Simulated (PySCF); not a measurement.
Several species in one continuum solvent.

Level: PBE0/pcSseg-1 in PySCF, non-relativistic, each on one gas-phase PBE0-D3(BJ)/def2-SVP geometry that isn't relaxed in the solvent. The solvent is an IEF-PCM continuum (cavity from Bondi-type radii × 1.2). The model holds no explicit solvent molecules, cavitation or dispersion. Spin–orbit coupling is left out although an atom past zinc is present.

Task: Order them by E(solvent) − E(gas) in chloroform (ε = 4.711), most negative first (kcal/mol).
A. `O=C1CCO1` (β–propiolactone)
B. `[CH3:1][C:2](=[O:3])[SiH2:4][SiH2:5][GeH3:6]` with C1–C2–Si4–Si5 -108°, C2–Si4–Si5–Ge6 54°
C. `[CH2:1]=[C:2]([OH:3])[CH:4]=[O:5]` with C1–C2–O3–H 180°, C1–C2–C4–O5 180°
D. `[CH3:1][O:2][B:3]([O:4][CH3:5])[CH:6]([CH3:7])[CH3:8]` with C1–O2–B3–O4 -1°, O2–B3–O4–C5 179°, O2–B3–C6–C7 -94°

Result: A (-5.4), C (-4.0), B (-2.9), D (-2.3).

```tsv
SMILES	charge	ΔE (kcal/mol)	polarisation term (kcal/mol)	HOMO shift (eV)	dipole gas (D)	dipole solvent (D)	atoms
O=C1CCO1	0	-5.4	-6.2	-0.12	4.29	5.07	9
C=C(O)C=O	0	-4.0	-4.3	+0.11	1.93	2.39	9
CC(=O)[SiH2][SiH2][GeH3]	0	-2.9	-3.3	+0.02	2.25	2.88	16
COB(OC)C(C)C	0	-2.3	-2.5	0.00	1.60	1.92	21
```

The polarisation term is half the interaction of the solute with the induced surface charges.

Time and hardware: 8 timed runs behind this (PBE0/pcSseg-1 NMR shielding; inputs of 9 to 21 atoms) took 5.9 s to 2 min of wall time each (median 39 s), on one thread of various Arm Neoverse and Intel Xeon processors (where recorded). Some hosts were shared with other jobs, which can slow a run.
